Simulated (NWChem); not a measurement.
```tsv
	SMILES	formula	geometry optimised at
A	[NH2][Zr]([Cl])([Cl])[Cl]	ZrNH2Cl3	PBE0/def2-SVP
B	CO[Si][SiH3]	CH6OSi2, singlet	PBE0/def2-SVP
C	C#C/C=C/C#N	C5H3N	PBE-D3(BJ)/def2-SVP
D	FC(C)(F)C=O	C3H4F2O	PBE-D3(BJ)/def2-SVP
```

**Question.** Rank by dipole moment, lowest first, as NWChem gives it at revPBE/def2-SVP; def2 core potentials past Kr. Flexible species stand in one conformer each, which need not be the lowest.

**Answer.** D (0.82 D), B (2.04 D), A (3.05 D), C (3.91 D)
